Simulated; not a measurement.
**Nudged elastic band run: ClH₃Sn**

Input file:

```yaml
crystal:
  periodic: [false, false, false]
  atoms:
    - { symbol: Sn, position_ang: [0.327951, 0.0, 0.072689] }
    - { symbol: Cl, position_ang: [0.722893, 0.0, 2.396138] }
    - { symbol: H, position_ang: [1.858376, 0.0, -0.67431] }
    - { symbol: H, position_ang: [-0.55831, 1.415266, -0.263058] }
    - { symbol: H, position_ang: [-0.55831, -1.415266, -0.263058] }
basis:
  gaussian: { orbitals: def2-SVP }
hamiltonian:
  xc: cam_b3lyp
  dispersion: d4
neb:
  order_check: false
  images: 6
  f_tol: 0.03
  max_iterations: 60
  climbing: false
  final_atoms:
    - { symbol: Sn, position_ang: [-0.20057941, 0.0, -0.92294885] }
    - { symbol: Cl, position_ang: [1.54731655, 0.0, 1.49623956] }
    - { symbol: H, position_ang: [2.67164396, 0.0, 0.86322563] }
    - { symbol: H, position_ang: [-1.11289055, 1.269399, -0.08405767] }
    - { symbol: H, position_ang: [-1.11289055, -1.269399, -0.08405767] }
  initial_path:
    images:
      - { positions_ang: [[0.327951, 0.0, 0.072689], [0.722893, 0.0, 2.396138], [1.858376, 0.0, -0.67431], [-0.55831, 1.415266, -0.263058], [-0.55831, -1.415266, -0.263058]] }
      - { positions_ang: [[0.2344354, 0.0, 0.05166047], [0.94790539, 0.0, 2.31953747], [1.87491766, 0.0, -0.39420358], [-0.63232922, 1.41656143, -0.35429668], [-0.63232922, -1.41656143, -0.35429668]] }
      - { positions_ang: [[0.14091979, 0.0, 0.03063193], [1.17291777, 0.0, 2.24293693], [1.89145932, 0.0, -0.11409716], [-0.70634844, 1.41785686, -0.44553535], [-0.70634844, -1.41785686, -0.44553535]] }
      - { positions_ang: [[0.04740419, 0.0, 0.0096034], [1.39793016, 0.0, 2.1663364], [1.90800098, 0.0, 0.16600926], [-0.78036766, 1.41915229, -0.53677403], [-0.78036766, -1.41915229, -0.53677403]] }
      - { positions_ang: [[-0.02810015, 0.0, -0.13263058], [1.51570495, 0.0, 2.03777948], [2.02418211, 0.0, 0.38565721], [-0.85959345, 1.39831414, -0.51120255], [-0.85959345, -1.39831414, -0.51120255]] }
      - { positions_ang: [[-0.08559324, 0.0, -0.39607], [1.52624215, 0.0, 1.85726617], [2.24000273, 0.0, 0.54484668], [-0.94402582, 1.35534243, -0.36882093], [-0.94402582, -1.35534243, -0.36882093]] }
      - { positions_ang: [[-0.14308633, 0.0, -0.65950943], [1.53677935, 0.0, 1.67675287], [2.45582334, 0.0, 0.70403615], [-1.02845818, 1.31237071, -0.2264393], [-1.02845818, -1.31237071, -0.2264393]] }
      - { positions_ang: [[-0.20057941, 0.0, -0.92294885], [1.54731655, 0.0, 1.49623956], [2.67164396, 0.0, 0.86322563], [-1.11289055, 1.269399, -0.08405767], [-1.11289055, -1.269399, -0.08405767]] }
```

Launched with:

```bash
$ dft run input.yaml --threads 1 --pin off --max-ram 2048MiB --backend cpu --events-out ev --progress --plain --runs-dir out
```

Output, in part (warnings, iteration lines, the closing report on the highest movable image, with atoms numbered from 0):

```
NEB end point (image 0): max|allowed force component| = 6.837e-3 eV/Å (the criterion of neb.relax_end_points is 1.000e-2)
NEB end point (image 7): max|allowed force component| = 1.833e-2 eV/Å (the criterion of neb.relax_end_points is 1.000e-2)
NEB iter   1: max|band force component| = 3.949e0 eV/Å  barrier→ = 3.1164 eV  barrier← = 1.7758 eV  Δτ_max = 0.1940 Å  (203 SCF iters)
NEB iter   2: max|band force component| = 1.648e0 eV/Å  barrier→ = 2.4265 eV  barrier← = 1.0859 eV  Δτ_max = 0.2000 Å  (170 SCF iters)
NEB iter   3: max|band force component| = 8.483e-1 eV/Å  barrier→ = 2.1728 eV  barrier← = 0.8322 eV  Δτ_max = 0.1119 Å  (175 SCF iters)
NEB iter   4: max|band force component| = 1.272e0 eV/Å  barrier→ = 2.0582 eV  barrier← = 0.7177 eV  Δτ_max = 0.0558 Å  (162 SCF iters)
NEB iter   5: max|band force component| = 3.130e-1 eV/Å  barrier→ = 1.9747 eV  barrier← = 0.6341 eV  Δτ_max = 0.1115 Å  (171 SCF iters)
NEB iter   6: max|band force component| = 1.561e-1 eV/Å  barrier→ = 1.9783 eV  barrier← = 0.6377 eV  Δτ_max = 0.0416 Å  (159 SCF iters)
NEB iter   7: max|band force component| = 8.420e-2 eV/Å  barrier→ = 1.9993 eV  barrier← = 0.6587 eV  Δτ_max = 0.0073 Å  (160 SCF iters)
NEB iter   8: max|band force component| = 1.334e-2 eV/Å  barrier→ = 1.9953 eV  barrier← = 0.6547 eV  Δτ_max = 0.0000 Å  (287 SCF iters)
Total energy: -18397.24403634 eV, -676.0862482357 hartree
Atom 0 at     0.215699     0.000000    -0.535712 Å, force    -0.096761     0.000000    -0.815525 eV/Å
Atom 1 at     1.390507    -0.000000     1.928303 Å, force     0.437995     0.000000    -0.374242 eV/Å
Atom 2 at     1.845987     0.000000     0.494900 Å, force    -0.004360    -0.000000     1.002361 eV/Å
Atom 3 at    -0.829796     1.364814    -0.309545 Å, force    -0.168437    -0.041782     0.093703 eV/Å
Atom 4 at    -0.829796    -1.364814    -0.309545 Å, force    -0.168437     0.041782     0.093703 eV/Å
Dipole moment:     0.024129     0.000000    -0.250493 e Å
```

The forces met the threshold. No image climbed, so the highest image needn't sit at the top of the path. The orbitals stay closed-shell, which can raise the energy where a bond breaks towards radicals; this wasn't checked here.

Final band (atoms are numbered from 1 in the order of the input):

```tsv
image	path coordinate (Å)	energy (kJ/mol)	Sn1–H3 (Å)	Cl2–H3 (Å)
0	0.00	0.0	1.70	3.27
1	0.42	18.4	1.69	2.87
2	0.83	85.2	1.67	2.40
3	1.25	183.5	1.72	1.95
4	1.66	192.5	1.93	1.50
5	2.08	148.2	2.40	1.31
6	2.50	135.1	2.89	1.29
7	2.91	129.3	3.38	1.29
```

Run time: 100 s on 1 thread of Arm Neoverse V2 (shared host), peak memory 0.13 GiB.
